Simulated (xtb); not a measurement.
F₆Sb, charge -1, quintet, geometry from GFN2-xTB of the parent state (a higher spin typed on purpose: for a closed-shell molecule this is an excited state); xtb with GFN1-xTB.

The xtb input:
```
$ xtb mol.xyz --gfn 1 --chrg -1 --uhf 4 --json

# file mol.xyz
7

F     -0.44409035    -1.33755003    -1.30118803
Sb     0.00000000    -0.00000000    -0.00000000
F      1.86128177    -0.22198035    -0.40706450
F      0.13326868    -1.35684607     1.34927937
F     -0.13326868     1.35684607    -1.34927937
F      0.44409035     1.33755003     1.30118803
F     -1.86128177     0.22198035     0.40706450
```

It wrote (shortened):

```
   ID    Z sym.   atoms
    1    9 F      1, 3-7
    2   51 Sb     2

           -------------------------------------------------
          |                Calculation Setup                |
           -------------------------------------------------

           -------------------------------------------------
          |                 G F N 1 - x T B                 |
           -------------------------------------------------

          ...................................................
          :                      SETUP                      :
          :.................................................:
          :  # basis functions                  34          :
          :  # atomic orbitals                  33          :
          :  # shells                           15          :
          :  # electrons                        48          :
          :  # halogen bonds                     0          :
          :  max. iterations                   250          :
          :  Hamiltonian                  GFN1-xTB          :
          :  restarted?                      false          :
          :  GBSA solvation                  false          :
          :  PC potential                    false          :
          :  electronic temp.          300.0000000     K    :
          :  accuracy                    1.0000000          :
          :  -> integral cutoff          0.2500000E+02      :
          :  -> integral neglect         0.1000000E-07      :
          :  -> SCF convergence          0.1000000E-05 Eh   :
          :  -> wf. convergence          0.2000000E-04 e    :
          :  Broyden damping             0.4000000          :
          :  net charge                         -1          :
          :  unpaired electrons                  4          :
          ...................................................

 iter      E             dE          RMSdq      gap      omega  full diag
   1    -33.0547159 -0.330547E+02  0.789E+00    0.00       0.0  T
   2    -33.1128814 -0.581655E-01  0.492E+00    0.00       1.0  T
   3    -33.1128834 -0.196823E-05  0.114E+00    0.00       1.0  T
   4    -33.1129409 -0.575087E-04  0.267E-03    0.00      14.1  T
   5    -33.1129409 -0.967245E-08  0.103E-03    0.00      36.6  T
   6    -33.1129404  0.439652E-06  0.564E-03    0.00       6.7  T
   7    -33.1129409 -0.439945E-06  0.405E-05    0.00     933.5  T
   8    -33.1129409  0.593104E-08  0.581E-04    0.00      65.1  T
[...]
         :: total energy             -33.103359692005 Eh    ::
[...]
        26        0.3333            0.1649571               4.4887 (HOMO)
        27        0.3333            0.1649571               4.4887 (LUMO)
        28        0.3333            0.1649571               4.4887
        29                          0.2149241               5.8484
        30                          0.2149241               5.8484
        31                          0.2149241               5.8484
        32                          0.3812142              10.3734
        33                          0.3812142              10.3734
      -------------------------------------------------------------
                  HL-Gap            0.0000000 Eh            0.0000 eV
             Fermi-level           -0.1006671 Eh           -2.7393 eV

  Mulliken/CM5 charges         n(s)   n(p)   n(d)
     1F    -0.24988 -0.28086   1.895  5.355  0.000
     2Sb    0.49927  0.68513   1.864  1.127  1.510
     3F    -0.24988 -0.28086   1.895  5.355  0.000
     4F    -0.24988 -0.28086   1.895  5.355  0.000
     5F    -0.24988 -0.28086   1.895  5.355  0.000
     6F    -0.24988 -0.28086   1.895  5.355  0.000
     7F    -0.24988 -0.28086   1.895  5.355  0.000

Wiberg/Mayer (AO) data.
largest (>0.10) Wiberg bond orders for each atom

 ---------------------------------------------------------------------------
     #   Z sym  total        # sym  WBO       # sym  WBO       # sym  WBO
 ---------------------------------------------------------------------------
     1   9 F    0.706 --     2 Sb   0.492
     2  51 Sb   2.953 --     7 F    0.492     3 F    0.492     5 F    0.492
                             4 F    0.492     1 F    0.492     6 F    0.492
     3   9 F    0.706 --     2 Sb   0.492
     4   9 F    0.706 --     2 Sb   0.492
     5   9 F    0.706 --     2 Sb   0.492
     6   9 F    0.706 --     2 Sb   0.492
     7   9 F    0.706 --     2 Sb   0.492
 ---------------------------------------------------------------------------

Topologies differ in total number of bonds
Writing topology from bond orders to xtbtopo.mol

 dipole moment from electron density (au)
     X       Y       Z
  -0.0000  -0.0000  -0.0000  total (Debye):    0.000

           -------------------------------------------------
          | TOTAL ENERGY              -33.103359692005 Eh   |
          | GRADIENT NORM               0.153166164977 Eh/α |
          | HOMO-LUMO GAP               0.000000006870 eV   |
           -------------------------------------------------

normal termination of xtb
```
